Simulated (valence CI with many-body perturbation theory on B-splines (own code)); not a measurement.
**Energy levels of Lr⁹⁰⁺**

Level of theory: configuration interaction combined with many-body perturbation theory (CI+MBPT): three valence electrons over a frozen Dirac-Fock core [Ne], a basis of 11 s, 11 p, 10 d, 8 f, 5 g, 2 h functions for each j, with the one-electron correlation potential Σ1 (screened to all orders), the two-electron term Σ2, the three-electron term Σ3, Breit, model QED; selected single and double excitations, second order for the rest, scaled by the run's own slope (own B-spline code, finite nucleus).

The last digits are not significant, and no measured levels were compared; by estimate large intervals hold to a few tenths of a per cent, small ones and those within an open d or f shell to about a per cent.

Levels 1 to 45 of 162, with energies above the lowest level, (3s^2 3p1/2) J=1/2. "Leading %" is the weight of the configuration and term that name the level; weights of strongly mixed levels are sums over their largest components and can fall short. In the jj column 3d3/2^4 stands for four electrons in 3d with j = 3/2. Lifetimes count E1, E2, E3, M1 and M2 decay at the calculated energies, and are blank where another channel may lead or the interval is too uncertain; long ones can be off by a factor of two.

```
No.  Configuration  Term    J  E (eV)  Leading %      g  Lifetime                Leading jj
  1          3s²3p   ²P°  1/2     0.0        100  0.623                  3s^2 3p1/2 (100 %)
  2          3s3p²    ⁴P  1/2   295.2         47  1.997   10.2 ps        3s 3p1/2^2 (100 %)
  3          3s²3p   ²P°  3/2  1900.2         99  1.305   16.7 ps         3s^2 3p3/2 (99 %)
  4          3s3p²    ⁴P  3/2  2144.2         85  1.573   2.15 ps     3s 3p1/2 3p3/2 (98 %)
  5          3s3p²    ²D  5/2  2173.4         65  1.305   24.0 ps     3s 3p1/2 3p3/2 (99 %)
  6          3s²3d    ²D  3/2  2194.9         34  0.959    126 fs     3s 3p1/2 3p3/2 (65 %)
  7          3s3p²    ²P  1/2  2219.9         68  1.296   13.6 fs    3s 3p1/2 3p3/2 (100 %)
  8          3s²3d    ²D  3/2  2269.2         63  0.843   9.41 fs         3s^2 3d3/2 (63 %)
  9         3s3p3d   ⁴F°  3/2  2462.0         66  0.588   8.23 ps     3s 3p1/2 3d3/2 (93 %)
 10         3s3p3d   ²F°  5/2  2493.5         38  0.987   14.0 ps    3s 3p1/2 3d3/2 (100 %)
 11            3p³   ²P°  3/2  2496.4         31  1.160    212 fs      3p1/2^2 3p3/2 (62 %)
 12         3s3p3d   ⁴D°  1/2  2538.8         52  0.413   18.1 fs    3s 3p1/2 3d3/2 (100 %)
 13         3s3p3d   ⁴D°  3/2  2561.6         21  1.250   9.61 fs     3s 3p1/2 3d3/2 (70 %)
 14          3s²3d    ²D  5/2  2618.8         99  1.174    557 fs         3s^2 3d5/2 (99 %)
 15          3p²3d    ²D  3/2  2816.4         43  0.768   2.92 ps      3p1/2^2 3d3/2 (99 %)
 16         3s3p3d   ⁴P°  5/2  2868.5         38  1.337    576 fs    3s 3p1/2 3d5/2 (100 %)
 17         3s3p3d   ²F°  7/2  2893.1         41  1.211    656 fs    3s 3p1/2 3d5/2 (100 %)
 18         3s3p3d   ²F°  5/2  2909.1         49  1.019    605 fs    3s 3p1/2 3d5/2 (100 %)
 19         3s3p3d   ²P°  3/2  2913.1         39  1.113    298 fs     3s 3p1/2 3d5/2 (98 %)
 20          3p²3d    ²D  5/2  3218.0         37  1.175    571 fs      3p1/2^2 3d5/2 (99 %)
 21          3s3p²    ⁴P  5/2  4061.2         65  1.430   56.5 fs        3s 3p3/2^2 (100 %)
 22          3s3p²    ²S  1/2  4119.6         67  1.942   18.6 fs        3s 3p3/2^2 (100 %)
 23          3s3p²    ²P  3/2  4130.5         57  1.175   9.18 fs        3s 3p3/2^2 (100 %)
 24            3p³   ²D°  5/2  4363.5         42  1.191   50.0 fs     3s 3p3/2 3d3/2 (57 %)
 25            3p³   ⁴S°  3/2  4380.7         34  1.403   20.9 fs      3p1/2 3p3/2^2 (62 %)
 26         3s3p3d   ⁴P°  1/2  4395.7         78  2.119   23.0 fs     3s 3p3/2 3d3/2 (93 %)
 27         3s3p3d   ⁴D°  3/2  4399.3         32  1.229   11.1 fs     3s 3p3/2 3d3/2 (71 %)
 28         3s3p3d   ²F°  7/2  4406.4         48  1.182   24.8 fs     3s 3p3/2 3d3/2 (99 %)
 29            3p³   ²P°  1/2  4409.9         63  0.623   17.4 fs      3p1/2 3p3/2^2 (63 %)
 30            3p³   ²D°  5/2  4415.0         35  1.109   11.7 fs     3s 3p3/2 3d3/2 (64 %)
 31         3s3p3d   ²D°  3/2  4456.1         54  1.012   8.10 fs     3s 3p3/2 3d3/2 (90 %)
 32         3s3p3d   ²F°  5/2  4472.4         48  1.000   6.70 fs     3s 3p3/2 3d3/2 (78 %)
 33         3s3p3d   ²P°  1/2  4486.6         49  0.614   6.30 fs     3s 3p3/2 3d3/2 (71 %)
 34          3p²3d    ²F  5/2  4669.5         43  0.943   40.5 fs  3p1/2 3p3/2 3d3/2 (86 %)
 35          3p²3d    ⁴F  3/2  4684.5         40  0.857   22.5 fs  3p1/2 3p3/2 3d3/2 (96 %)
 36          3p²3d    ⁴D  1/2  4690.0         80  0.164   18.2 fs  3p1/2 3p3/2 3d3/2 (99 %)
 37          3p²3d    ²G  7/2  4697.7         57  0.986   20.1 fs  3p1/2 3p3/2 3d3/2 (99 %)
 38          3s3d²    ⁴F  3/2  4724.2         38  0.810   12.8 fs         3s 3d3/2^2 (56 %)
 39          3p²3d    ⁴F  5/2  4730.0         25  1.076   14.4 fs  3p1/2 3p3/2 3d3/2 (72 %)
 40          3p²3d    ²P  1/2  4736.5         26  1.716   19.2 fs  3p1/2 3p3/2 3d3/2 (72 %)
 41         3s3p3d   ⁴F°  9/2  4737.6        100  1.305   30.6 ps    3s 3p3/2 3d5/2 (100 %)
 42          3s3d²    ⁴F  3/2  4761.6         32  0.863   8.27 fs  3p1/2 3p3/2 3d3/2 (59 %)
 43         3s3p3d   ²D°  5/2  4771.1         44  1.330   89.1 fs    3s 3p3/2 3d5/2 (100 %)
 44         3s3p3d   ⁴D°  7/2  4782.1         49  1.265    270 fs     3s 3p3/2 3d5/2 (99 %)
 45          3s3d²    ⁴F  5/2  4782.9         24  1.053   6.95 fs         3s 3d3/2^2 (58 %)
```

The ionisation energy to 3s² ¹S0 of the next ion comes out as 15576 eV (NIST: 15600 ± 300 eV (theoretical)). All 162 levels together are meant to be complete up to 8353.1 eV.

Cost: the calculation behind this took 69 s of wall time on one thread of Arm Neoverse V1. The host was shared with other jobs.
